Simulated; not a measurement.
`COB(S)Br` + H₂ → `COBBr` + H₂S at 700 K and 1 bar (hydrogenolysis of a B–S bond).

Program: an electronic-structure code. Geometries: PBE0-D4/def2-TZVP. ΔE: electronic, gas phase. CBS: MP2 limit from def2 TZ/QZ plus the TZ coupled-cluster correction, frozen cores. This one scheme is used for every species. For Br outer-core shells are correlated without core-valence functions, which leaves a few kJ/mol of doubt a bond. Scalar relativity is left out up to krypton. One conformer a species, not always the lowest.

```csv
species,CCSD(T)/CBS energy (Eh),H − E (kJ/mol),S (J/(mol·K))
`COB(S)Br`,-3111.62868,222.1,456.8
H₂,-1.17544,46.8,155.3
`COBBr`,-2713.81497,204.5,396.9
H₂S,-398.97279,64.8,236.9
```

H − E and S are ideal-gas, rigid-rotor, harmonic terms from PBE0-D4/def2-TZVP, for one conformer and one mirror image of each species. For small species the MP2-based limit differs from directly extrapolated CCSD(T) by up to some mEh (0.8 for H₂); such offsets cancel only in part. 1 Eh = 2625.50 kJ/mol, R = 8.31446 J/(mol·K).

Problem. By hand: ΔE, ΔH, ΔS and ΔG.

Solution. ΔE = (-2713.81497) + (-398.97279) − (-3111.62868) − (-1.17544) = 0.01636 Eh = 43.0 kJ/mol. Δ(H − E) = 204.5 + 64.8 − 222.1 − 46.8 = 0.4, so ΔH = 43.4 kJ/mol. ΔS = 396.9 + 236.9 − 456.8 − 155.3 = 21.7 J/(mol·K). ΔG = 43.4 − 700 × (21.7)/1000 = 28.2 kJ/mol.

Problem. By hand: the equilibrium constant, and the temperature at which ΔG would vanish if ΔH and ΔS stayed fixed.

Solution. log₁₀ K = −ΔG/(RT ln 10) = -2.1. ΔG = 0 at ΔH/ΔS = 2000 K.

TΔS isn't small against ΔH here. A doubt of 5 kJ/mol in ΔE shifts log₁₀ K by 0.4 here. Other conformers and mirror images would add mixing entropy, several J/(mol·K) or more a flexible species. These are equilibria of isolated gas molecules and say nothing of rates. Largest T1 diagnostic: 0.011 (customary marks: 0.02 for closed shells, 0.045 for open ones).

Wall-clock times of runs on species here (2 to 9 atoms): PBE0-D4/def2-TZVP relaxation (4 runs), 0.15 to 39 s each; PBE0-D4/def2-TZVP vibrational analysis (4 runs), 0.15 s to 3 min each. They ran on 2 to 4 threads (processor not recorded). The program was a development build.
